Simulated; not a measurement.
Computed with an electronic-structure code on PBE0-D4/def2-TZVP structures; ΔE is electronic, products minus reactants. CCSD(T)/CBS adds triple-zeta CCSD(T) − MP2 to the extrapolated MP2 energy (def2 sets, frozen cores). This one scheme is used for every species. Functionals use def2-TZVPP. For Se outer-core shells are correlated without core-valence functions, which leaves a few kJ/mol of doubt a bond. Scalar relativity is left out up to krypton. Each species was taken in one conformer, which may not be the lowest. Close contacts that the SMILES don't draw, and that count in the energies: Al···F 2.01 Å in `FC[Se][AlH2]`.

Consider the substitution at a C–Se bond: `FC[Se][AlH2]` + `NC=O` → `O=CNCF` + `[AlH2][SeH]`.

```tsv
species	r2SCAN-D4 energy (Eh)
`FC[Se][AlH2]`	-2784.31653
`NC=O`	-169.87967
`O=CNCF`	-308.42206
`[AlH2][SeH]`	-2645.77820
```

(1) Work out ΔE.

Largest T1 diagnostic among the species: 0.016.

Results:

(1) ΔE = (-308.42206) + (-2645.77820) − (-2784.31653) − (-169.87967) = -0.00406 Eh = -2.5 kcal/mol. CCSD(T)/CBS gives -1.8 kcal/mol.

The D4 term adds +0.8 kcal/mol with B3LYP and +0.4 kcal/mol with PBE0; it sums over pairs of atoms, weighted by their polarisabilities, and B3LYP, whose exchange is more repulsive, gets the larger term. In def2-TZVPP, CCSD(T) changes the Hartree–Fock value by +3.9 kcal/mol (the triples alone add +0.7 kcal/mol) and MP2 changes it by +5.1 kcal/mol.

B3LYP here is the variant with VWN-RPA as its local correlation; programs differ in this.

Wall times of runs on species here (5 to 9 atoms): PBE0-D4/def2-TZVPP single point (4 runs), 0.3 to 2.7 s each; r2SCAN-D4/def2-TZVPP single point (4 runs), 0.55 to 4.1 s each; PBE0-D4/def2-TZVP vibrational analysis (3 runs), 7 s to 2 min each; CCSD(T)/def2-TZVPP single point (4 runs), 1.8 s to 1.9 min each. They ran on 2 to 4 threads of various AMD EPYC and Arm Neoverse processors (where recorded). Some hosts were shared, and the program was a development build.
